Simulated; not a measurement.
Np II, 92 electrons, occupied as [Hg] 5f4 6p5.5 6d1 7s1 7d0.5 (fractional occupations, a model configuration). Method: non-relativistic Kohn-Sham, PBE, spin-polarised, spherical densities, point nucleus; open shells are filled with parallel spins first (spin-orbit coupling, left out, can overturn this in heavy ions); relativity is left out, which matters for an element this heavy; computed with a radial shooting solver on a logarithmic mesh with Libxc functionals.

Local quantities along the radius. ELF = 1/(1 + alpha^2) is the electron localisation function; alpha = (tau - tau_W)/tau_unif compares the Pauli kinetic energy density with that of the uniform gas (summed over spins); r v_xc is r times the local exchange-correlation potential of spin up (hartree bohr); s = |grad rho|/(2 (3 pi^2)^(1/3) rho^(4/3)) is the reduced gradient.

r (bohr),ELF,alpha,r v_xc,s
0.0005377,0.999,0.02307,-0.07776,0.3726
0.0007524,0.999,0.02434,-0.09420,0.3775
0.001061,0.999,0.02629,-0.1171,0.3847
0.001485,0.999,0.02923,-0.1470,0.3948
0.002095,0.999,0.03406,-0.1873,0.4096
0.002931,0.998,0.04205,-0.2374,0.4306
0.004135,0.997,0.05696,-0.2999,0.4619
0.005786,0.993,0.08629,-0.3693,0.5064
0.008162,0.976,0.1553,-0.4415,0.5707
0.01142,0.901,0.3321,-0.5007,0.6467
0.01598,0.615,0.7904,-0.5387,0.6769
0.02254,0.339,1.395,-0.5695,0.5007
0.03155,0.474,1.053,-0.6928,0.2779
0.0445,0.702,0.6519,-0.8670,0.3190
0.06227,0.572,0.8655,-0.9358,0.4272
0.08784,0.393,1.243,-0.9845,0.2868
0.1229,0.646,0.7398,-1.211,0.2623
0.1734,0.491,1.018,-1.220,0.4300
0.2426,0.423,1.167,-1.298,0.1757
0.3395,0.726,0.6149,-1.530,0.3419
0.4789,0.325,1.442,-1.237,0.5817
0.6701,0.574,0.8614,-1.367,0.2574
0.9453,0.578,0.8538,-1.371,0.5677
1.323,0.337,1.401,-1.207,0.5402
1.866,0.627,0.7706,-1.193,0.6762
2.611,0.333,1.415,-0.9374,1.231
3.683,0.221,1.878,-0.7545,1.377
5.154,0.144,2.438,-0.6300,1.650
7.212,0.038,5.013,-0.5478,1.786
10.17,0.019,7.239,-0.4284,3.458
14.24,0.002,24.66,-0.3348,10.97

On this mesh the ELF has minima near r = 0.023, 0.088, 0.21, 0.57, 1.3, 3.1 bohr, which separate the shells, and maxima near 0.044 (0.70), 0.15 (0.66), 0.34 (0.73), 0.80 (0.70), 1.9 (0.63), 4.4 (0.26).

Cost: the calculation behind this took 0.34 s of wall time on one thread (processor not recorded).
